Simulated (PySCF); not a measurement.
**Debugging a PySCF script (Ra²⁺)**

```python
from pyscf import gto, dft

mol = gto.M(
    atom='Ra 0 0 0',
    basis='cc-pvdz-dk',
    charge=2,
    spin=0,
    symmetry=True,
    verbose=4,
)
mf = dft.RKS(mol, xc='wb97xd3x')
mf = mf.sfx2c1e()
mf.kernel()
mf.analyze()
print('orbital energies (hartree):', mf.mo_energy[..., max(0, mol.nelec[1]-3):mol.nelec[0]+3].round(4))
```

```bash
$ OMP_NUM_THREADS=1 python input.py
```

The log, shortened:

```
[earlier lines left out]
    S. Lehtola, C. Steigemann, M. J.T. Oliveira, and M. A.L. Marques.,  SoftwareX 7, 1–5 (2018)
XC functionals = wb97xd3x
Traceback (most recent call last):
  File "input.py", line 13, in <module>
    mf.kernel()
  File "<string>", line 2, in kernel
  File "pyscf/scf/hf.py", line 2089, in scf
    self.dump_flags()
  File "pyscf/x2c/x2c.py", line 695, in dump_flags
    super().dump_flags(verbose)
  File "pyscf/dft/rks_symm.py", line 37, in dump_flags
    rks.KohnShamDFT.dump_flags(self, verbose)
  File "pyscf/dft/rks.py", line 367, in dump_flags
    log.info(textwrap.indent('\n'.join(self._numint.libxc.xc_reference(self.xc)), '    '))
                                       ^^^^^^^^^^^^^^^^^^^^^^^^^^^^^^^^^^^^^^^^
  File "pyscf/dft/libxc.py", line 301, in xc_reference
    xc = _get_xc(xc_code)
         ^^^^^^^^^^^^^^^^
  File "pyscf/dft/libxc.py", line 1435, in _get_xc
    return _get_system_xc(xc_code, spin, omega)
           ^^^^^^^^^^^^^^^^^^^^^^^^^^^^^^^^^^^^
  File "pyscf/dft/libxc.py", line 1426, in _get_system_xc
    return XCFunctionalCache(xc_code, spin, omega)
           ^^^^^^^^^^^^^^^^^^^^^^^^^^^^^^^^^^^^^^^
  File "pyscf/dft/libxc.py", line 1279, in __init__
    self.hyb, fn_facs = parse_xc(xc_code)
                        ^^^^^^^^^^^^^^^^^
  File "pyscf/dft/libxc.py", line 686, in parse_xc
    parse_token(token, 'compound XC', search_xc_alias=True)
  File "pyscf/dft/libxc.py", line 637, in parse_token
    raise KeyError(f"LibXCFunctional: name '{key}' not found.")
KeyError: "LibXCFunctional: name 'WB97XD3X' not found."
```

**Question.** Which setting is at fault, why, and what does a mended input give?

**Answer.** The functional (wb97xd3x): PySCF cannot read this functional name; any valid name cures it, and the edit below uses another functional. With this edit
```diff
- mf = dft.RKS(mol, xc='wb97xd3x')
+ mf = dft.RKS(mol, xc='bp86')
```
the run finishes: E(SCF) = -24991.429927 Eh, 5 cycles.
